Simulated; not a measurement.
`[CH3][SnH2][SiH3]` + CH₃SH → `C[S][SnH2][CH3]` + SiH₄  (cleavage of the Sn–Si bond)

Isolated molecules relaxed with PBE0-D4/def2-TZVP; ΔE leaves out vibrations. CBS: MP2 limit from def2 TZ/QZ plus the TZ coupled-cluster correction, frozen cores. This one scheme is used for every species. Elements past krypton have def2 core potentials. For Sn outer-core shells are correlated without core-valence functions, which leaves a few kJ/mol of doubt a bond. One conformer a species, not always the lowest.

`[CH3][SnH2][SiH3]`:

```xyz
11

C    -1.826    0.340    0.569
Sn   -0.122   -0.910    0.201
Si    1.839    0.465   -0.714
H    -2.650   -0.262    0.954
H    -1.573    1.107    1.301
H    -2.140    0.822   -0.357
H     0.330   -1.682    1.662
H    -0.557   -2.132   -0.917
H     2.223    1.523    0.259
H     3.025   -0.396   -0.968
H     1.453    1.124   -1.991
```

CH₃SH:

```xyz
6

C     0.312   -0.320    0.205
S    -0.741    1.147    0.166
H    -0.266   -1.231    0.052
H     0.753   -0.351    1.201
H     1.115   -0.254   -0.528
H    -1.174    1.008   -1.096
```

`C[S][SnH2][CH3]`:

Z-matrix (Å, degrees):
```
C
S 1 1.817
H 1 1.090 2 111.7
H 1 1.091 2 111.5 3 123.3
H 1 1.090 2 106.7 3 -118.3
Sn 2 2.401 1 99.5 3 -63.8
C 6 2.139 2 109.4 1 63.9
H 6 1.714 2 107.9 1 -55.9
H 6 1.707 2 105.9 1 -175.1
H 7 1.090 6 109.5 2 58.0
H 7 1.091 6 110.0 2 178.2
H 7 1.090 6 109.9 2 -61.9
```

SiH₄:

Cartesian coordinates in Å:
```
Si 0.000 0.000 0.000
H 0.436 -1.340 -0.466
H 0.283 0.135 1.451
H -1.457 0.156 -0.237
H 0.738 1.049 -0.748
```

| species | CCSD(T)/CBS(def2) energy (Eh) |
| --- | --- |
| `[CH3][SnH2][SiH3]` | -545.95552 |
| CH₃SH | -438.22835 |
| `C[S][SnH2][CH3]` | -692.73453 |
| SiH₄ | -291.46306 |

Problem. Work out ΔE.

Solution. ΔE = (-692.73453) + (-291.46306) − (-545.95552) − (-438.22835) = -0.01372 Eh = -0.37 eV.

Largest T1 diagnostic among the species: 0.012.

At CCSD(T), def2-SVP lies +0.05 eV from the extrapolated value and def2-TZVPP +0.03 eV. From BLYP to BHLYP (50 % exact exchange), in def2-TZVPP and without D4, ΔE moves by −0.04 eV.

Wall times of runs on species here (5 to 12 atoms): PBE0-D4/def2-TZVPP single point (4 runs), 0.35 to 2.7 s each; CCSD(T)/def2-SVP single point (4 runs), 0.15 to 4.4 s each; PBE0-D4/def2-TZVP relaxation (4 runs), 2 to 16 s each; CCSD(T)/def2-TZVPP single point (4 runs), 1 s to 2.1 min each; PBE0-D4/def2-TZVP vibrational analysis (4 runs), 7.5 s to 2.2 min each. They ran on 2 to 4 threads of Intel Xeon 6975P-C (where recorded). Some hosts were shared, so the times are rough. The program was a development build.
